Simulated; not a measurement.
Isolated molecules relaxed with PBE0-D4/def2-TZVP; ΔE leaves out vibrations. CBS: MP2 limit from def2 TZ/QZ plus the TZ coupled-cluster correction, frozen cores. This one scheme is used for every species. One conformer a species, not always the lowest.

`CB(N)CCl` + `C=S` → `CB(C=S)CCl` + NH₃  (formal exchange of groups at a B–N bond)

| species | CCSD(T)/CBS(def2) energy (Eh) |
| --- | --- |
| `CB(N)CCl` | -619.66285 |
| `C=S` | -436.98974 |
| `CB(C=S)CCl` | -1000.10285 |
| NH₃ | -56.50880 |

Task: Work out ΔE.

Result: ΔE = (-1000.10285) + (-56.50880) − (-619.66285) − (-436.98974) = 0.04094 Eh = +107.5 kJ/mol.

Largest T1 diagnostic among the species: 0.016.

From PBE to PBE0 (25 % exact exchange), in def2-TZVPP and without D4, ΔE moves by +5.2 kJ/mol. The D4 term adds −7.8 kJ/mol with B3LYP and −4.5 kJ/mol with PBE0; it sums over pairs of atoms, weighted by their polarisabilities, and B3LYP, whose exchange is more repulsive, gets the larger term.

B3LYP here is the variant with VWN-RPA as its local correlation; programs differ in this.

Wall times of runs on species here (4 to 12 atoms): PBE0-D4/def2-TZVPP single point (4 runs), 0.46 to 4.8 s each; CCSD(T)/def2-TZVPP single point (4 runs), 1.6 s to 6.1 min each. They ran on 2 to 4 threads of various AMD EPYC, Arm Neoverse and Intel Xeon processors. The hosts were shared, so the times are rough. The program was a development build.
